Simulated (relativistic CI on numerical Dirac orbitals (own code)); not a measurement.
**What each ingredient does to the levels of Mt XLVIII**

Base calculation: Dirac-Coulomb-Breit CI, orbitals from a KLI potential per configuration, model QED, unscaled Slater integrals.

Configuration list (outside the closed core [Kr]): 4d¹⁰4f¹⁴5s², 4d¹⁰4f¹⁴5s5p, 4d¹⁰4f¹⁴5s5d, 4d¹⁰4f¹⁴5s5f, 4d¹⁰4f¹⁴5s5g, 4d¹⁰4f¹⁴5p5d, 4d¹⁰4f¹³5s²5p, 4d¹⁰4f¹⁴5s6s, 4d¹⁰4f¹³5s²5d, 4d¹⁰4f¹⁴5p5g, 4d¹⁰4f¹⁴5d5f, 4d¹⁰4f¹⁴5s6p, 4d¹⁰4f¹³5s²5f, 4d⁹4f¹⁴5s²5p, 4d¹⁰4f¹⁴5s6d, 4d¹⁰4f¹³5s²6s, 4d¹⁰4f¹⁴5p², 4d¹⁰4f¹³5p³, 4d¹⁰4f¹⁴5d², 4d¹⁰4f¹³5p5d², 4d¹⁰4f¹⁴5f², 4d¹⁰4f¹³5p5f², 4d¹⁰4f¹⁴5p5f, 4d¹⁰4f¹³5p²5f, 4d¹⁰4f¹⁴5g², 4d¹⁰4f¹³5p5g², 4d¹⁰4f¹⁴5d5g, 4d¹⁰4f¹³5p5d5g. Double excitations out of closed p, d and f shells are left out; levels of such configurations are missing from the list, as are those of other unlisted configurations, and high levels can miss mixing partners. These lack a partner that the ground configuration has and come out too high: 4d¹⁰4f¹³5s²5d, 4d⁹4f¹⁴5s²5p, 4d¹⁰4f¹³5s²6s, 4d¹⁰4f¹³5s²5f.

The lowest level and the first level of each name with at least 55 % of one term (blank where a level has no safe partner in the second run):

```csv
Level,Base (eV),Shift (eV)
4d¹⁰4f¹⁴5s² ¹S0,0.000,0.000
4d¹⁰4f¹⁴5s5p ³P°0,95.361,-1.588
4d¹⁰4f¹⁴5s5p ³P°1,102.879,-1.547
4d¹⁰4f¹⁴5p² ³P0,214.108,-3.139
4d¹⁰4f¹⁴5s5p ³P°2,326.541,+0.721
4d¹⁰4f¹⁴5s5p ¹P°1,340.013,+0.747
4d¹⁰4f¹⁴5p² ³P1,437.941,-0.844
4d¹⁰4f¹⁴5p² ¹D2,439.546,-0.772
4d¹⁰4f¹³5s²5p ³D3,451.720,-3.711
4d¹⁰4f¹³5s²5p ³G3,483.631,-2.759
4d¹⁰4f¹⁴5s5d ³D1,491.945,+1.207
4d¹⁰4f¹⁴5s5d ³D2,495.720,+1.188
4d¹⁰4f¹⁴5s5d ³D3,531.900,+1.789
4d¹⁰4f¹⁴5s5d ¹D2,538.245,+1.739
4d¹⁰4f¹⁴5p5d ³F°2,593.885,-0.408
4d¹⁰4f¹⁴5p² ³P2,669.803,+1.462
4d¹⁰4f¹⁴5p² ¹S0,677.178,+1.426
4d¹⁰4f¹³5s²5p ³G5,682.879,-1.250
4d¹⁰4f¹³5s²5p ³F4,687.152,-1.322
4d¹⁰4f¹³5s²5p ³D1,713.278,-0.549
4d¹⁰4f¹⁴5s5f ³F°2,730.167,+2.214
4d¹⁰4f¹⁴5s5f ³F°3,730.658,+2.252
```

At this charge energies of transitions that change n are usually good to better than 1 %, and those within a shell (Δn = 0) to a few per cent.

Question: One thing was changed in a second run, which moved the levels as shown. Which?
A. configuration mixing switched off
B. Breit term removed
C. QED terms removed

Answer: B. Breit term removed. The Breit term mainly narrows fine-structure intervals, so removing it widens them.

LS names give the leading component of a level, which can be under half, so a name can repeat, a term be missing and a line seem to break the LS rules.

Of two timed runs behind this, the shorter took 6 s of wall time and the longer 9.4 s, on one thread of Intel Xeon Platinum 8488C (Sapphire Rapids). The hosts were shared with other jobs, which can slow a run.
